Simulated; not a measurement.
Program: an electronic-structure code. Geometries: PBE0-D4/def2-TZVP. ΔE: electronic, gas phase. CBS: MP2 limit from def2 TZ/QZ plus the TZ coupled-cluster correction, frozen cores. This one scheme is used for every species. DFT in def2-TZVPP. HSE06 is defined as in plane-wave codes. One conformer a species, not always the lowest.

`BN(C=C)[SiH2]Cl` → `BNC=C` + `[SiH]Cl`  (silylene formation by 1,1-elimination)

Q: Is it downhill or uphill in electronic energy at CCSD(T)/CBS, and by how much? (An estimate is asked.)

A: the program gave: Uphill: ΔE = +238.3 kJ/mol.

Q: What do these levels give: LDA (SPW92), PBE-D4, PBE0, HSE06, BHLYP, CCSD/def2-TZVPP? (An estimate is asked.)

A: the program gave: LDA (SPW92) 246.4, PBE-D4 220.0, PBE0 223.0, HSE06 222.8, BHLYP 222.1, CCSD/def2-TZVPP 229.5 kJ/mol.

Largest T1 diagnostic among the species: 0.013.

From BLYP to BHLYP (50 % exact exchange), in def2-TZVPP and without D4, ΔE moves by +43.9 kJ/mol. In def2-TZVPP, CCSD(T) changes the Hartree–Fock value by +16.0 kJ/mol (the triples alone add +3.7 kJ/mol) and MP2 changes it by +38.1 kJ/mol.

Wall times of runs on species here (3 to 13 atoms): PBE-D4/def2-TZVPP single point (3 runs), 1.1 to 3.5 s each; PBE0-D4/def2-TZVP vibrational analysis (3 runs), 11 s to 3.5 min each. They ran on 2 to 4 threads of AMD EPYC 7R43 or Intel Xeon Platinum 8488C (where recorded). Some hosts were shared, and the program was a development build.
